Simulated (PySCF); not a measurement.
Screening by computed properties: pick the candidate that meets the target.

Each SMILES stands for a single optimised conformer of the isolated species, non-relativistic unless stated. Electronic properties by PySCF.

Dipoles, sizes and rotational constants follow the conformer. The torsions of the flexible species, by atom-mapped SMILES:
- `[O:1]=[CH:2][CH2:3][C@@H:4]([F:5])[CH2:6][OH:7]`: O1–C2–C3–C4 0°, C2–C3–C4–F5 160°, C3–C4–C6–O7 -56°, H–O7–C6–C4 -61°
- `[CH3:1][C:2]#[C:3][C:4](=[O:5])[O:6][CH3:7]`: C3–C4–O6–C7 180°
- `[CH3:1][C@H:2]([OH:3])[c:4]1[cH:5][c:6]1=[O:7]`: C1–C2–C4–C5 120°, H–O3–C2–C1 -60°
- `[O:1]=[C:2]([F:3])[CH2:4][CH2:5][CH2:6][C:7](=[O:8])[F:9]`: O1–C2–C4–C5 -2°, C2–C4–C5–C6 65°, C4–C5–C6–C7 177°, C5–C6–C7–O8 1°
- `[OH:1][CH2:2][c:3]1[cH:4][cH:5][cH:6][o:7]1`: O1–C2–C3–C4 -114°, H–O1–C2–C3 -55°
- `[CH3:1][C:2]([CH3:3])([C:4](=[O:5])[F:6])[C:7](=[O:8])[F:9]`: C1–C2–C4–O5 8°, C1–C2–C7–O8 -113°
- `[CH3:1][S:2][SiH2:3][SiH2:4][SiH2:5][C:6]#[N:7]`: C1–S2–Si3–Si4 -172°, S2–Si3–Si4–Si5 60°, Si3–Si4–Si5–C6 51°
- `[CH2:1]=[CH:2][O:3][C:4](=[O:5])[CH:6]=[CH2:7]`: C1–C2–O3–C4 180°, C2–O3–C4–O5 0°, O3–C4–C6–C7 180°

Question: Wanted: HOMO–LUMO gap between 10.6 eV and 11 eV (wB97X-D/def2-SVPD) and dipole moment below 3.5 D (wB97X-D/def2-SVPD), at GFN2-xTB geometries. Which candidate meets both?
A. `C[C@H](O)c1cc1=O`
B. `C(=O)C[C@@H](F)CO`
C. `O=C(F)CCCC(=O)F`
D. `O=C(OC)C#CC`

Answer: B. Computed values:
```csv
species,HOMO–LUMO gap,dipole moment
C[C@H](O)c1cc1=O,9.66 eV,3.78 D
O=C(OC)C#CC,10.51 eV,2.47 D
C(=O)C[C@@H](F)CO,10.68 eV,1.69 D
O=C(F)CCCC(=O)F,12.15 eV,3.31 D
```

Question: Wanted: lowest triplet excitation (Tamm–Dancoff) below 4.4 eV (TDA wB97X-D/def2-SVPD) and electronic spatial extent ⟨r²⟩ about the centre of nuclear charge below 770 bohr² (wB97X-D/def2-SVPD), at GFN2-xTB geometries. Which candidate meets both?
A. `O=CC[C@@H](F)CO`
B. `C[C@H](O)c1cc1=O`
C. `CC(C)(C(=O)F)C(=O)F`
D. `CS[SiH2][SiH2][SiH2]C#N`
E. `O=C(F)CCCC(=O)F`
F. `OCc1ccco1`
G. `O(C)C(C#CC)=O`

Answer: F. Computed values:
| species | lowest triplet excitation (Tamm–Dancoff) | electronic spatial extent ⟨r²⟩ about the centre of nuclear charge |
| --- | --- | --- |
| O=CC[C@@H](F)CO | 3.88 eV | 811 bohr² |
| OCc1ccco1 | 4.03 eV | 727 bohr² |
| C[C@H](O)c1cc1=O | 4.16 eV | 831 bohr² |
| O(C)C(C#CC)=O | 4.64 eV | 1058 bohr² |
| CS[SiH2][SiH2][SiH2]C#N | 5.07 eV | 2167 bohr² |
| CC(C)(C(=O)F)C(=O)F | 5.37 eV | 1041 bohr² |
| O=C(F)CCCC(=O)F | 5.60 eV | 1662 bohr² |

Question: Wanted: static isotropic polarisability above 70 au (wB97X-D/def2-SVPD) and HOMO energy above -9 eV (wB97X-D/def2-SVPD), at GFN2-xTB geometries. Which candidate meets both?
A. `[SiH2]([SiH2]C#N)[SiH2]SC`
B. `OCC1=CC=CO1`
C. `C=COC(=O)C=C`
D. `O=CC[C@@H](F)CO`

Answer: A. Computed values:
```csv
species,static isotropic polarisability,HOMO energy
O=CC[C@@H](F)CO,56.2 au,-9.82 eV
OCC1=CC=CO1,64.1 au,-8.50 eV
C=COC(=O)C=C,71.9 au,-9.33 eV
[SiH2]([SiH2]C#N)[SiH2]SC,132.7 au,-8.79 eV
```

Question: Wanted: lowest singlet excitation between 4.7 eV and 5.2 eV (TDDFT wB97X-D/def2-SVPD) and smallest rotational constant below 1.6 GHz (GFN2-xTB), at GFN2-xTB geometries. Which candidate meets both?
A. `OCC1=CC=CO1`
B. `C(#CC)C(OC)=O`
C. `FC(=O)C(C)(C)C(F)=O`
D. `CS[SiH2][SiH2][SiH2]C#N`
E. `O=CC[C@@H](F)CO`

Answer: B. Computed values:
```
                species  lowest singlet excitation  smallest rotational constant
        O=CC[C@@H](F)CO                    4.44 eV                     1.520 GHz
          C(#CC)C(OC)=O                    5.00 eV                     1.088 GHz
CS[SiH2][SiH2][SiH2]C#N                    5.30 eV                     0.552 GHz
    FC(=O)C(C)(C)C(F)=O                    5.93 eV                     1.354 GHz
            OCC1=CC=CO1                    6.12 eV                     1.665 GHz
```

Timing: 8 timed runs behind this (TDDFT wB97X-D/def2-SVPD; inputs of 13 to 16 atoms) needed 28 s to 1.9 min of wall time each (median 43 s), on one thread of various Arm Neoverse and Intel Xeon processors (where recorded). Some hosts were shared, so the times are rough.
